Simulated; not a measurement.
Species: C$_{6}$H$_{12}$, net charge 0, singlet state. SMILES: C(/CC)(=C\C)C
Geometry from a B3LYP-D3(BJ)/def2-TZVP optimisation:
```
C
C 1 1.3347
H 2 1.0875 1 116.95
C 2 1.4971 3 114.61 1 179.84
H 4 1.0886 2 113.15 3 179.02
H 4 1.0942 5 107.84 2 122.92
H 4 1.0944 5 107.59 6 114.50
C 1 1.5037 2 124.39 3 -179.70
H 8 1.0874 1 112.96 2 8.36
H 8 1.0934 9 107.60 5 110.37
H 8 1.0942 9 107.95 10 114.67
C 1 1.5094 2 120.32 3 0.51
H 12 1.0921 1 109.15 2 -7.32
H 12 1.0965 13 106.64 1 117.70
C 12 1.5331 13 109.21 14 117.26
H 15 1.0910 12 111.77 13 -175.71
H 15 1.0916 16 107.53 12 -121.74
H 15 1.0919 16 107.88 17 -116.37
```

Quantity: vertical ionisation energy (to the doublet state of charge +1; each state is the SCF solution reached for its spin), in eV. Cores are frozen in the correlated levels unless marked. Open shells are spin-unrestricted. Spin-orbit coupling is left out. No relativistic terms. 

| level | program | vertical ionisation energy (eV) |
|---|---|---|
| SVWN5/def2-TZVPD | unnamed code | (withheld) |
| PBE/def2-TZVPD | unnamed code | 8.50 |
| r2SCAN/def2-TZVPD | unnamed code | 8.44 |
| B3LYP/def2-TZVPD | unnamed code | 8.59 |
| PBE0/def2-TZVPD | unnamed code | 8.55 |
| BHLYP/def2-TZVPD | unnamed code | 8.44 |
| CAM-B3LYP/def2-TZVPD | unnamed code | 8.65 |
| wB97M-V/def2-TZVPD | unnamed code | 8.65 |
| wB97X-V/def2-TZVPD | unnamed code | 8.65 |
| B2PLYP/def2-TZVPD | unnamed code | (withheld) |
| SCS-MP2/aug-cc-pVDZ | unnamed code | 8.92 |
| SCS-MP2/aug-cc-pVTZ | unnamed code | 9.03 |
| CCSD/aug-cc-pVDZ | unnamed code | (withheld) |
| CCSD/aug-cc-pVTZ | unnamed code | (withheld) |

Complete the blanks.


- SVWN5/def2-TZVPD, vertical ionisation energy (eV): 8.69
- B2PLYP/def2-TZVPD, vertical ionisation energy (eV): 8.68
- CCSD/aug-cc-pVDZ, vertical ionisation energy (eV): 8.73
- CCSD/aug-cc-pVTZ, vertical ionisation energy (eV): 8.80
